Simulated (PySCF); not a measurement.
# Ionisation energy of Po+ by level of theory

Po+ [Xe] 4f14 5d10 6s2 6p3 (4S) → Po(2+) [Xe] 4f14 5d10 6s2 6p2 (3P), as a difference of total energies. All numbers are calculated (PySCF 2.14, scalar relativity by spin-free X2C-1e, in aug-cc-pVQZ-DK3 (10s9p7d4f2g, 118 functions)). The calculations carry no spin-orbit coupling.

```tsv
method	ionisation energy (eV)
UHF	17.486
M06-L	17.439
M06	17.441
```

Spin-orbit coupling is strong in these open shells (close to jj coupling). The scalar numbers leave it out and a first-order estimate fails, so it can dominate the gap to the real levels.

For comparison: 19.3 ± 1.7 eV (semi-empirical (NIST evaluation); NIST Atomic Spectra Database, ionization energies).
